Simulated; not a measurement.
Task: The table gives one normalised radial function P(r) = r R(r) (large component) of Po4+ in [Hg] (r in bohr). Method: Dirac Kohn-Sham, LDA (Slater exchange, Perdew-Wang correlation), spin-unpolarised, spherical densities, point nucleus; computed with a radial shooting solver on a logarithmic mesh with Libxc functionals.

r,P
0.001667,0.0000
0.002568,0.0000
0.003987,0.0000
0.006191,0.0000
0.009613,0.0002
0.01481,0.0008
0.02299,0.0038
0.0357,0.0169
0.05499,0.0658
0.08538,0.2226
0.1326,0.5986
0.2058,1.1820
0.3171,1.5670
0.4923,1.3046
0.7644,0.6226
1.177,0.1519
1.828,0.0143
2.839,0.0003
4.408,0.0000

Which n and l does it have? It may be an empty orbital.

Result: n = 4, l = 3: the number of nodes gives n - l - 1 = 0, the rise at small r points to l (this Dirac orbital starts as r^gamma with gamma = sqrt((l + 1)^2 - (Z/c)^2) = 3.95; the j = 7/2 orbital of l + 1 starts with the same power, but with a smaller coefficient, and then steepens), and the extent must fit the shell. The curve is that of 4f7/2; the two j differ most near the nucleus, where j = l - 1/2 has the larger amplitude, and in heavy atoms j = l - 1/2 is also the more compact. 4f7/2: eigenvalue -211.36 eV, 0 radial nodes, <r> = 0.432 bohr, 90 % of the charge inside 0.682 bohr.

Timing: the calculation behind this took 0.16 s on one thread (processor not recorded).
